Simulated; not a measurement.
Ionisation ladder of uranium, from U XXIII to U XLIV. Each ion is in the ground configuration listed by NIST, and IE = E(next ion) - E(this ion). Calculated with a radial shooting solver on a logarithmic mesh with Libxc functionals: non-relativistic Kohn-Sham, LDA (Slater exchange, Perdew-Wang correlation), spin-unpolarised, spherical densities, point nucleus; relativity is left out, which matters for an element this heavy.

species             configuration  E (hartree)  IE, Delta-SCF (eV)  -e(HOMO) (eV)  HOMO  <r> HOMO (bohr)  IE, NIST (eV)    kind  error (eV)
U XXIII             [Xe] 4f14 5d2  -25483.3069              553.74         539.02    5d            0.772            557  theory        -3.3
U XXIV              [Xe] 4f14 5d1  -25462.9575              583.41         568.52    5d            0.764            585  theory        -1.6
U XXV                   [Xe] 4f14  -25441.5174              710.57         694.77    5p            0.720            730  theory       -19.4
U XXVI     [Kr] 4d10 4f14 5s2 5p5  -25415.4044              742.36         726.42    5p            0.715            770  theory       -27.6
U XXVII    [Kr] 4d10 4f14 5s2 5p4  -25388.1231              774.40         758.34    5p            0.710            800  theory       -25.6
U XXVIII   [Kr] 4d10 4f14 5s2 5p3  -25359.6643              806.68         790.50    5p            0.704            840  theory       -33.3
U XXIX     [Kr] 4d10 4f14 5s2 5p2  -25330.0195              839.13         822.88    5p            0.699            930  theory       -90.9
U XXX      [Kr] 4d10 4f14 5s2 5p1  -25299.1819              871.72         855.41    5p            0.694            970  theory       -98.3
U XXXI         [Kr] 4d10 4f14 5s2  -25267.1468              960.22         943.60    5s            0.677           1070  theory      -109.8
U XXXII        [Kr] 4d10 4f14 5s1  -25231.8592              993.21         976.81    5s            0.672           1110  theory      -116.8
U XXXIII           [Kr] 4d10 4f14  -25195.3596              1315.4         1283.6    4f            0.335           1210  theory      +105.4
U XXXIV            [Kr] 4d10 4f13  -25147.0185              1379.8         1347.4    4f            0.331           1290  theory       +89.8
U XXXV             [Kr] 4d10 4f12  -25096.3117              1445.3         1412.4    4f            0.328           1370  theory       +75.3
U XXXVI            [Kr] 4d10 4f11  -25043.1992              1511.8         1478.4    4f            0.324           1440  theory       +71.8
U XXXVII           [Kr] 4d10 4f10  -24987.6418              1579.4         1545.4    4f            0.321           1520  theory       +59.4
U XXXVIII           [Kr] 4d10 4f9  -24929.6005              1648.0         1613.5    4f            0.318           1590  theory       +58.0
U XXXIX             [Kr] 4d10 4f8  -24869.0365              1717.7         1682.7    4f            0.315           1670  theory       +47.7
U XL                [Kr] 4d10 4f7  -24805.9117              1788.4         1752.9    4f            0.312           1750  theory       +38.4
U XLI               [Kr] 4d10 4f6  -24740.1882              1860.2         1824.1    4f            0.309           1830  theory       +30.2
U XLII              [Kr] 4d10 4f5  -24671.8284              1932.9         1896.4    4f            0.306           1910  theory       +22.9
U XLIII             [Kr] 4d10 4f4  -24600.7950              2006.7         1969.6    4f            0.303           1990  theory       +16.7
U XLIV              [Kr] 4d10 4f3  -24527.0513              2081.4         2043.9    4f            0.301           2070  theory       +11.4

Reference values: NIST Atomic Spectra Database (exp. = measured, semi-emp. = semi-empirical, theory = theoretical value adopted there). The ionisation energy per charge of the ion left behind rises most, in proportion, at U XXXIII ([Kr] 4d10 4f14), from 31.038 to 39.861 eV. Relativity is left out here, which matters for elements this heavy. Spin polarisation and multiplet splitting are left out, so open shells lie too high by an amount that depends on their filling.

Beside tabulated values, note that spin-unpolarised runs miss the spin-polarisation part of the exchange energy of open shells.

Time and hardware: 23 timed runs behind this took 0.09 to 0.13 s of wall time each (median 0.1 s), on one thread (processor not recorded).
